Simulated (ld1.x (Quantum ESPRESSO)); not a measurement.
**Pseudopotential generation for nobelium (No): PAW, PBE, scalar-relativistic.**

ld1.x (Quantum ESPRESSO) 7.5 input, shortened:

```
&input
   title='No', zed=102., rel=1, dft='PBE', iswitch=3,
   config='[Rn] 5f13 6d1 7s2 7p0'
 /
 &inputp
   pseudotype=3, lpaw=.true., tm=.true., lloc=-1, rcloc=1.40,
   nlcc=.true., rcore=0.90,
   which_augfun='BESSEL', rmatch_augfun=1.40
 /
6
6S  1  0   2.00   0.00  1.55  1.85  0.0
7S  2  0   2.00   0.00  1.55  1.85  0.0
6P  2  1   6.00   0.00  2.20  2.35  0.0
7P  3  1   0.00   0.00  2.20  2.35  0.0
6D  3  2   1.00   0.00  2.15  2.40  0.0
6D  3  2   0.00   0.55  2.15  2.40  0.0
 &test
   configts(1)='6s2 6p6 6d1 7s2 7p0'
 /
```

All-electron outer shells of the reference configuration (PBE, scalar-relativistic, ld1.x):

```csv
shell,level (eV),outermost node (bohr),outermost maximum (bohr)
5d,-152.72,0.36,0.65
6s,-68.71,0.64,1.09
6p,-29.25,0.73,1.33
5f,-11.06,0.36,0.78
7s,-5.08,1.43,2.97
6d,-1.40,0.87,2.14
7p,-1.11,1.89,4.60
```

Is the overlap operator S = 1 + Σ q|β⟩⟨β| positive definite (Bessel basis up to 400 Ry)?

No: its lowest eigenvalue is -0.519, in the s channel, so the generalised eigenproblem breaks down once the basis is large enough.

Its largest configuration-test error is -213 meV (6s2 6p6 6d0 7s0 7p0). 1 of 7 tests not solved or not reliable. Not counted: 6s1 6p6 6d1 7s2 7p0 (solver errors, printed error -648 eV).

The ghost test of this file was not conclusive. Its overlap operator is not positive definite in a basis up to 400 Ry (lowest eigenvalue s -0.52, p -0.15), so the file is unfit for use: the generalised eigenproblem breaks down once the basis is large enough, and its test numbers describe a broken file.

The calculation behind this took 3 s of wall time on one thread (processor not recorded).
